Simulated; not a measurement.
Task: These are the eigenvalues of the occupied orbitals of an atom or ion with whole-number occupations (eV). All-electron calculation, scalar-relativistic Kohn-Sham, PBE, spin-polarised, spherical densities, point nucleus. Program: a radial shooting solver on a logarithmic mesh with Libxc functionals.

| orbital | eigenvalue |
|---|---|
| 1s up | -135874.2 |
| 1s down | -135874.2 |
| 2s up | -26070.40 |
| 2s down | -26070.32 |
| 2p up | -21105.19 |
| 2p down | -21105.11 |
| 3s up | -6743.505 |
| 3s down | -6742.539 |
| 3p up | -5387.100 |
| 3p down | -5386.072 |
| 3d up | -4333.081 |
| 3d down | -4332.256 |
| 4s up | -1809.363 |
| 4s down | -1808.715 |
| 4p up | -1367.917 |
| 4p down | -1367.374 |
| 4d up | -966.6754 |
| 4d down | -966.0624 |
| 4f up | -556.0586 |
| 4f down | -555.1045 |
| 5s up | -443.6010 |
| 5s down | -440.5790 |
| 5p up | -303.0454 |
| 5p down | -299.2197 |
| 5d up | -166.3766 |
| 5d down | -161.9381 |
| 6s up | -88.5969 |
| 6s down | -84.4823 |
| 6p up | -51.6496 |
| 6p down | -48.3156 |
| 5f up | -39.4809 |
| 6d up | -18.7669 |
| 7s up | -17.4486 |
| 7p up | -10.1249 |

Which element is it, and in what charge state? The configuration may be excited. Open shells, if any, are filled with parallel spins first.

Result: Z = 98, californium, charge +1: Cf+ in [Rn] 5f6 6d1 7s1 7p3. The list shows which subshells hold electrons but not how many an open one holds; the 1s level, -4993.3 hartree, gives Z - s = 99.9 by -(Z - s)^2/2, which with screening and relativity narrows Z to a few neighbours, and the depths of the outer levels then fix element, charge and occupations together.

Run time: the run behind this took 0.29 s of wall time on one thread (processor not recorded).
